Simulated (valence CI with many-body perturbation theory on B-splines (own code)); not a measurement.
The numbers below are computed, except where a source is named.
## Cf92+: what the settings do

Level of theory: configuration interaction combined with many-body perturbation theory (CI+MBPT): four valence electrons over a frozen Dirac-Fock core [He], a basis of 6 s, 6 p, 5 d, 3 f, 1 g functions for each j, with the one-electron correlation potential Σ1 (screened to all orders), the two-electron term Σ2, the three-electron term Σ3, Breit, model QED; selected single and double excitations, second order for the rest, scaled by the run's own slope (own B-spline code, finite nucleus).

The last digits are not significant, and no measured levels were compared; by estimate large intervals hold to a few tenths of a per cent, small ones and those within an open d or f shell to about a per cent.

The reference run has the lowest level (2s^2 2p1/2^2) J=0 and an ionisation energy of 36468.5 eV. Its largest variational space holds 7289 state functions.

Levels are named by their leading jj configuration (3d3/2^4 stands for four electrons in 3d with j = 3/2), which in mixed levels can hold well under half, so a name can repeat and another be missing. Letters in brackets count levels of one name in rising energy.

Changed runs:
A. factor on the speed of light 1 → 100; QED terms on → off
B. size limit of the variational space 10000 → 1500; second order for the rest on → off
C. correlating orbitals by l 3 3 3 2 1 → 2 2 2 0 2; scale of Σ1 1 → 0; scale of Σ2 1 → 0; three-electron term on → off
D. cutoff of virtual states (hartree) 19208 → 512 (bad on purpose)

Excitation energies of the reference run in eV, and shifts in cm⁻¹:

```tsv
Level	Reference	A	B	C	D
(2s^2 2p1/2 2p3/2) J=1	5479	-44193633	+2784	-4134	-14449
(2s^2 2p1/2 2p3/2) J=2	5494		+3880	-3265	-14807
(2s 2p1/2^2 2p3/2) J=2	5972		+3057	+4342	-8961
(2s 2p1/2^2 2p3/2) J=1	6104		+4288	+8160	-7676
(2s^2 2p3/2^2) J=2	11038		+2998	-7527	-26160
(2s^2 2p3/2^2) J=0	11135	-88897862	+180	-7174	-23936
(2s 2p1/2 2p3/2^2) J=2 [a]	11419	-89599024	+2463	-2190	-21981
(2s 2p1/2 2p3/2^2) J=3	11464	-89961026	+2203	-59	-22937
(2s 2p1/2 2p3/2^2) J=0	11577	-90435200	+243	-733	-18469
(2s 2p1/2 2p3/2^2) J=1 [a]	11610	-90697723	+3634	+3505	-21172
(2s 2p1/2 2p3/2^2) J=2 [b]	11613		+3267	+3683	-20943
(2s 2p1/2 2p3/2^2) J=1 [b]	11620	-90028016	+3575	+1382	-19711
Ionisation energy (eV)	36468.5	-6246.3	-0.006	-0.9	-3.9
```

A blank means that the level has no clear partner in that run.

Time and hardware: 5 timed runs behind this needed 2.8 to 18 s of wall time each (median 4.6 s), on one thread of Intel Xeon Platinum 8375C (Ice Lake). The hosts were shared, so the times are rough.
